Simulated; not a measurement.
Two structures, one formula

Two relaxed structures of C2H5BO, singlet (PBE0-D4/def2-TZVP; forces vanish, vibrations not checked).

A:

```xyz
9
angstrom
B -0.4970 0.6344 -0.4217
C 1.0699 0.3929 -0.2155
O 0.7440 -0.7556 0.7437
C -0.7626 -0.4159 0.5171
H -1.1262 1.3729 -1.1096
H 1.6671 -0.0583 -1.0088
H 1.6803 1.1139 0.3347
H 1.0129 -0.5056 1.6389
H -1.3967 -1.1271 1.0242
```

B:

B1  (-0.491, 0.550, -0.543)
C2  (1.005, 0.396, -0.104)
O3  (0.657, -0.736, 0.724)
C4  (-0.747, -0.684, 0.388)
H5  (-1.131, 1.265, -1.249)
H6  (1.731, 0.127, -0.883)
H7  (1.442, 1.215, 0.483)
H8  (-1.090, -1.612, -0.090)
H9  (-1.376, -0.521, 1.274)
(Å)

Basis: def2-TZVPP; cores frozen in the correlated methods. B3LYP uses VWN-RPA correlation.

(1) Which structure is lower at CCSD(T), and by how much? (An estimate is asked for; the value comes from the calculation.)

The T1 diagnostic stays at or below 0.015.

## Answers

(1) By the calculation: B, by 33.87 kcal/mol (electronic energy, against the other). By their contacts, A is C₂H₅BO ([BH]1[CH][OH][CH2]1) and B is C₂H₅BO ([BH]1[CH2][O][CH2]1).

All methods give the same order:

| method | E(B) − E(A) (kcal/mol) |
| --- | --- |
| PBE-D4 | -34.24 |
| r2SCAN-D4 | -35.50 |
| PBE0-D4 | -36.57 |
| B3LYP-D4 | -35.58 |
| wB97M-V | -34.88 |
| HF | -41.84 |
| MP2 | -34.64 |
| CCSD | -35.64 |
| CCSD(T) | -33.87 |

Labels in which every atom is bracketed show which atoms are joined, not bond orders.

For scale, one of the runs: CCSD(T)/def2-TZVPP, 194 basis functions, launched by `dft run in.yaml --threads 2 --pin off --events-out ev --progress --plain --max-ram 4352MiB`. The run took 66 s on 2 CPU threads of an Arm Neoverse V1 (shared host), with 2.3 GiB of host memory at its peak.
